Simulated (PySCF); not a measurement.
**$^{33}$S shieldings along a series**

GIAO PBE0/pcSseg-1 on GFN2-xTB geometries (PySCF, gas phase, non-relativistic):

| SMILES | Hirshfeld charge (e) of S | σ(S) (ppm) |
| --- | --- | --- |
| CCSCCC[SiH3] | -0.004 | 521.4 |
| C[C@@H](F)SCCC[SiH3] | 0.005 | 458.6 |
| CCS[SiH2]CC[SiH3] | -0.098 | 649.3 |
| [SiH3]C1CCSCC1 | -0.021 | 497.7 |
| CCSC[SiH2]C[SiH3] | -0.014 | 516.2 |
| C[SiH2]SCCC[SiH3] | -0.092 | 678.1 |
| C=CSCCC[SiH3] | 0.022 | 451.2 |
| CSCCC[SiH3] | -0.022 | 537.9 |

**Question.** Fit σ(S) as a line in the Hirshfeld charge of S. How well does it hold?

**Answer.** σ = 487.3 − 1837.8 x, with x in e; correlation -0.97, rms deviation 18.8 ppm, largest 28.2 ppm at `[SiH3]C1CCSCC1`. A charge says how many electrons sit at the atom, not how easily they circulate, so such a line holds only within like compounds.

**Question.** A further member, `CCSCCC(=O)[SiH3]`, has x = -0.019. What does the line predict, and what does the calculation give?

**Answer.** The line gives 522.2 ppm; the calculation 457.0 ppm, a difference of -65.2 ppm, outside the usual scatter of the fit.

Cost: 9 timed runs behind this (PBE0/pcSseg-1 NMR shielding; inputs of 18 to 21 atoms) needed 31 s to 3.1 min of wall time each (median 66 s), on one thread of various AMD EPYC, Arm Neoverse and Intel Xeon processors. The hosts were shared, so the times are rough.
